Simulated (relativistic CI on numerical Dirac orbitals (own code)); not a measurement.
Fm²⁺: O4,5 absorption edge

Computed with this model: Dirac-Coulomb-Breit CI, KLI orbitals optimised for each configuration, model QED (radiative potential, 1s self-energy scaled to tabulated hydrogen-like ionisation energies), valence Slater integrals scaled by 0.8, multiplet model of core-to-valence dipole absorption; configurations [Rn] 5f12 → [Xe] 4f14 5d9 5f13 6s2 6p6; 80 K; Lorentzian 1 eV and Gaussian 0.3 eV FWHM. Energies are those of the free ion, without screening or charge transfer. The branching ratio is the share of the lower-energy edge in the whole absorption, uncertain by about 0.02 where the edges overlap. S is read from ⟨S²⟩ = S(S + 1).

Field parameters in Wybourne normalisation; cubic f-shell fields have B⁴₄ = √(5/14) B⁴₀ and B⁶₄ = −√(7/2) B⁶₀. The field is a parameter set, without covalency.

free ion: ground-state S = 0.98, centroid 137.94 eV. Peaks (eV, height): 133.2 (41), 137.2 (76), 140.0 (100).

Oh, B40 = 2970, B60 = 1140 cm⁻¹: ground-state S = 0.97, centroid 137.92 eV. Peaks (eV, height): 133.2 (45), 137.2 (79), 140.2 (100).

Strongest unbroadened transitions for free ion:

| Energy (eV) | Relative strength |
| --- | --- |
| 133.15 | 40.7 |
| 137.27 | 72.4 |
| 140.10 | 100.0 |
| 154.29 | 1.6 |
